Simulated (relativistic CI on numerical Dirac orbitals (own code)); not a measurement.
## Ra80+: sensitivity of the levels to the model

Base calculation: Dirac-Coulomb-Breit CI, KLI orbitals optimised for each configuration, a model potential for QED, unscaled Slater integrals.

CI space (outside the closed core 1s2): 2s2 2p4, 2s 2p5, 2p6, 2s2 2p3 3s, 2p5 3s, 2s2 2p3 3p, 2p5 3p, 2s2 2p3 3d, 2p5 3d, 2s 2p4 3s, 2s 2p4 3p, 2s 2p4 3d, 2s2 2p3 4s, 2s2 2p3 4p, 2s2 2p3 4d, 2s2 2p3 4f, 2s2 2p2 3s2, 2s2 2p2 3s 3p, 2s2 2p3 5s, 2s2 2p2 3s 3d, 2s2 2p3 5p, 2s2 2p2 3p2, 2s2 2p3 5d, 2s 2p4 4s, 2s2 2p3 5f, 2s2 2p3 5g, 2s 2p4 4p, 2s2 2p2 3p 3d, 2s 2p4 4d, 2s 2p4 4f, 2s 2p3 3s2, 2s2 2p2 3d2, 2s 2p3 3s 3p, 2s 2p3 3s 3d, 2s 2p3 3p2, 2s 2p3 3p 3d. Levels of other configurations are missing.

The lowest level and the first level of each name with at least 55 % of one term (blank where a level has no safe partner in the second run):

```tsv
Level	Base (eV)	Shift (eV)
2s2 2p4 3P_2	0.0	0.0
2s2 2p4 1S_0	79.8	
2s2 2p4 3P_1	3175.6	-3175.6
2s2 2p4 1D_2	3193.6	-3145.2
2s 2p5 3P°_2	3717.7	-3326.1
2s 2p5 1P°_1	3827.5	
2s2 2p4 3P_0	6412.4	
2s 2p5 3P°_0	6911.8	-6520.3
2s 2p5 3P°_1	6954.5	
2p6 1S_0	7592.6	-6679.3
2s2 2p3 3p 3P_0	13351.4	-224.8
2s2 2p3 3d 3P°_0	13449.3	
2s2 2p3 3s 3S°_1	15378.2	
2s2 2p3 3s 3D°_3	15386.1	-2322.4
2s2 2p3 3s 1D°_2	15398.2	-2320.3
2s2 2p3 3s 3P°_0	15460.2	-2360.1
2s2 2p3 3s 3P°_1	15463.7	-2363.6
2s2 2p3 3p 3D_1	15614.6	-2442.7
2s 2p4 3s 5P_3	15830.7	-2512.3
2s 2p4 3s 3P_2	15870.9	
2s 2p4 3s 3S_1	15973.8	
2s 2p4 3s 1S_0	16024.1
```

At this charge energies of transitions that change n are usually good to better than 1 %, and those within a shell (Δn = 0) to a few per cent.

(1) One thing was changed in a second run, which moved the levels as shown. Which?
A. Breit term removed
B. configuration mixing switched off
C. QED terms removed
D. non-relativistic limit

## Answers

(1) D. Non-relativistic limit. Without relativity the fine structure collapses and s electrons lose their extra binding.

LS names give the leading component of a level, which can be under half, so a name can repeat, a term be missing and a line seem to break the LS rules.

Time and hardware: of two timed runs behind this, the shorter took 0.91 s of wall time and the longer 4.4 s, on one thread (processor not recorded).
